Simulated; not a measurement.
Input (PBE/def2-TZVPD):

Input:
```yaml
crystal:
  periodic: [false, false, false]
  atoms:
    - {symbol: Sn, position_ang: [-0.00320074, 0.00045965, -0.03349655]}
    - {symbol: H, position_ang: [0.08911333, -1.51299313, 0.81594046]}
    - {symbol: H, position_ang: [0.07092378, 1.49001039, 0.85888713]}
basis:
  gaussian:
    orbitals: def2-TZVPD
hamiltonian:
  xc: {name: PBE}
total_charge: 1
magnetization: {spin_polarized: true, initial_magnetization: 1}
output: {forces: true}
```

Output:

```
Functional definition: PBE
integrals: 0.01 GiB planned
506 factors; their error is unknown
mean field: 0.17 GiB planned
mean field evaluation 1: about -5852.9311 eV, gradient 1.3e1 eV
mean field evaluation 2: about -5853.0319 eV, gradient 1.4e1 eV
mean field evaluation 4: about -5854.1071 eV, gradient 4.5e-1 eV
mean field evaluation 8: about -5854.0999 eV, gradient 1.4e-2 eV
mean field -5854.09987116 eV, -215.1342022139 hartree, gradient 2.3e-5 eV, S^2 0.752230; 0 other end points of the search recorded, 0 dependent functions left out
the calculation of the forces begins
reference -5854.09991093 eV, -215.1342036752 hartree; 12, 11 occupied and 62, 63 virtual orbitals, 506 factors
Total energy: -5854.09991093 eV, -215.1342036752 hartree
Atom 0 at    -0.003201     0.000460    -0.033497 Å, force    -0.009761     0.001402    -0.102150 eV/Å
Atom 1 at     0.089113    -1.512993     0.815940 Å, force     0.005587    -0.117424     0.049406 eV/Å
Atom 2 at     0.070924     1.490010     0.858887 Å, force     0.004173     0.116022     0.052744 eV/Å
Dipole moment:     0.003072    -0.000441     0.032146 e Å
```
